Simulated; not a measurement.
C2H5NSi can be A, `[SiH3]C1=NC1`, or B, `N=C=C[SiH3]`.

Program: an electronic-structure code. Geometries: PBE0-D4/def2-TZVP. ΔE: electronic, gas phase. CBS: MP2 limit from def2 TZ/QZ plus the TZ coupled-cluster correction, frozen cores. Functionals use def2-TZVPP. B3LYP here is the variant with VWN-RPA as its local correlation; programs differ in this. One conformer a species, not always the lowest.

**Question.** Which is lower in electronic energy at CCSD(T)/CBS, and by how much? (An estimate is asked.)

**Answer.** Computed: B, by 21.1 kcal/mol.

**Question.** Give E(B) − E(A) in kcal/mol with ωB97M-V, PBE0-D4, B3LYP-D4, CCSD/def2-TZVPP, PBE-D4, MP2/def2-TZVPP, B3LYP. (Best estimate.)

**Answer.** Computed: ωB97M-V -22.6, PBE0-D4 -22.9, B3LYP-D4 -25.9, CCSD/def2-TZVPP -20.9, PBE-D4 -23.8, MP2/def2-TZVPP -20.4, B3LYP -25.9. None reverses the order clearly.

**Question.** Does the order hold for the free energy at 298.15 K (harmonic terms from PBE0-D4)? (Best estimate.)

**Answer.** The program gave: Yes: G(B) − G(A) = -21.8 kcal/mol, for one conformer each.

Largest T1 diagnostic: 0.015.

From BLYP to BHLYP (50 % exact exchange), in def2-TZVPP and without D4, E(B) − E(A) moves by +1.5 kcal/mol. In def2-TZVPP, CCSD(T) changes the Hartree–Fock value by +4.3 kcal/mol (the triples alone add +0.1 kcal/mol) and MP2 changes it by +4.8 kcal/mol.

Wall times of runs on species here (9 atoms): PBE-D4/def2-TZVPP single point (2 runs), 1.5 to 2.8 s each; B3LYP-D4/def2-TZVPP single point (2 runs), 2.6 to 4.4 s each; PBE0-D4/def2-TZVP relaxation (2 runs), 11 to 38 s each; PBE0-D4/def2-TZVP vibrational analysis (2 runs), 68 s to 2 min each. They ran on 2 threads of Arm Neoverse V1 or Intel Xeon 6975P-C. The hosts were shared, so the times are rough. The program was a development build.
